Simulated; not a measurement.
Input (PBE0/STO-3G):

Input:
```yaml
crystal:
  periodic: [false, false, false]
  atoms:
    - {symbol: Al, position_ang: [-0.82832125, -0.71720851, -0.81811482]}
    - {symbol: Br, position_ang: [0.01754099, 1.64283823, -1.03351702]}
    - {symbol: Br, position_ang: [0.29012119, -1.37644650, 1.33738824]}
basis:
  gaussian:
    orbitals: STO-3G
hamiltonian:
  xc: {name: PBE0}
total_charge: -1
```

End of the output:

```
integrals: 0.01 GiB planned
448 factors; integrals over basis functions are off by at most 1.6e-5 eV
mean field: 0.16 GiB planned
mean field evaluation 1: about -145061.8686 eV, gradient 1.2e1 eV
mean field evaluation 2: about -145062.3527 eV, gradient 8.4e0 eV
mean field evaluation 4: about -145062.7075 eV, gradient 2.2e-2 eV
mean field evaluation 8: about -145062.7069 eV, gradient 2.7e-4 eV
mean field -145062.70691128 eV, -5330.9561519554 hartree, gradient 4.1e-6 eV, S^2 0.000000; 0 other end points of the search recorded, 0 dependent functions left out
reference -145062.70692265 eV, -5330.9561523732 hartree; 42, 42 occupied and 3, 3 virtual orbitals, 448 factors
Total energy: -145062.70692265 eV, -5330.9561523732 hartree
```
